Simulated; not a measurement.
The gradient vanishes at this geometry of TiH2Cl2.

```xyz
5

Ti     0.0560     0.0560     0.5275
Cl     2.0949    -0.3935    -0.2354
Cl    -0.3935     2.0949    -0.2354
H     -1.4862    -0.2711    -0.0284
H     -0.2711    -1.4862    -0.0284
```
Charge 0, spin multiplicity 1.

Question: A frequency calculation with PBE-D3(BJ)/def2-TZVP, restricted as run follows. What does it show?

Answer: First-order saddle, 629i cm⁻¹. Vibrational wavenumbers (cm⁻¹): 629i, 116, 413, 431, 432, 527 (the lowest ones). The lowest imaginary mode moves mainly H4, H5. Stepping along it and relaxing lowers the energy by 140.2 kJ/mol: the bonds are kept, in a shape that is tetrahedral (that point against this one: Cl–Ti 2.17 against 2.22 Å; sorted bond angles differing by up to 49°), and the point group is then C2v (minimum). The finite-difference Hessian keeps the D3 coordination weights fixed.
